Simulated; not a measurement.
Someone proposes this structure and relaxes it. [BH4O3]+ (intended: SMILES OB(O)[OH2+]), torsions set: O1-B2-O4-H7 = 90 deg, O4-B2-O3-H6 = 180 deg.

```xyz
8

O      0.9078    -0.8602    -0.2882
B      0.1241     0.1637    -0.0705
O      0.3664     1.4384    -0.0543
O     -1.2943    -0.3477     0.2140
H      1.8560    -0.7743    -0.4107
H      1.1839     1.9092    -0.2086
H     -1.4328    -0.5081     1.1665
H     -1.7112    -1.0211    -0.3483
```
Charge +1, spin multiplicity 1.

**Question.** What does the optimisation end at, by PBE/def2-TZVP, restricted?

**Answer.** After 11 energy evaluations the energy has fallen by 11.9 kcal/mol and the intended bonds are there. The end point (Cs): minimum. The set torsions now read 171, -179°.

Final geometry:
```xyz
8

O      0.9497    -0.9284    -0.5206
B      0.2066     0.0818    -0.0697
O      0.2814     1.3828     0.2090
O     -1.1851    -0.4108     0.2157
H      1.8779    -0.7826    -0.7714
H      1.1108     1.8698     0.0651
H     -1.8408     0.1541     0.6758
H     -1.4008    -1.3668     0.1960
```

Bonds are judged by distance (1.2 times the sum of covalent radii, 1.32 for bridging hydrogen, 1.5 where pieces are held stiffly; atoms across a flat four-ring of two O, N, S or halogen bridges, and doubly bridged s-block atoms, are not joined).
